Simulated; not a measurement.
The numbers below are computed, except where a source is named.
Question: Ionisation of Db+, [Rn] 5f14 6d2 7s2, to Db2+, [Rn] 5f14 6d2 7s1, under several functionals. Dirac Kohn-Sham, spin-unpolarised, spherical densities, point nucleus; open shells fill j = l - 1/2 first; a radial shooting solver on a logarithmic mesh with Libxc functionals. Known Delta-SCF values: revPBE 16.725 eV; exchange-only B88 16.061 eV. What does Wu-Cohen GGA give, and what is its highest occupied eigenvalue?

Answer: 16.902 eV by Delta-SCF; the 6d3/2 eigenvalue is -11.237 eV. NIST: 14 eV (theoretical).

Beside tabulated values, note that spin-unpolarised runs miss the spin-polarisation part of the exchange energy of open shells.

Run times: 8 timed runs behind this needed 0.25 to 0.27 s of wall time each (median 0.26 s), on one thread (processor not recorded).
